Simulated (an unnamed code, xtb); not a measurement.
Species: sum formula SrOH, charge 0, multiplicity 2. SMILES: [OH][Sr]

Atoms: Sr1, O2, H3. Bonds: Sr1-O2, O2-H3.

Optimised bond lengths (Å) and angles (degrees) at several levels: GFN2-xTB with xtb; r2SCAN/def2-TZVP with the unnamed code; wB97X-V/def2-TZVP with the unnamed code.

| coordinate | GFN2-xTB | r2SCAN/def2-TZVP | wB97X-V/def2-TZVP |
|---|---|---|---|
| Sr1-O2 | 1.933 | 2.108 | 2.120 |
| O2-H3 | 0.955 | 0.956 | 0.955 |
| Sr1-O2-H3 | 179.9 | 180.0 | 180.0 |
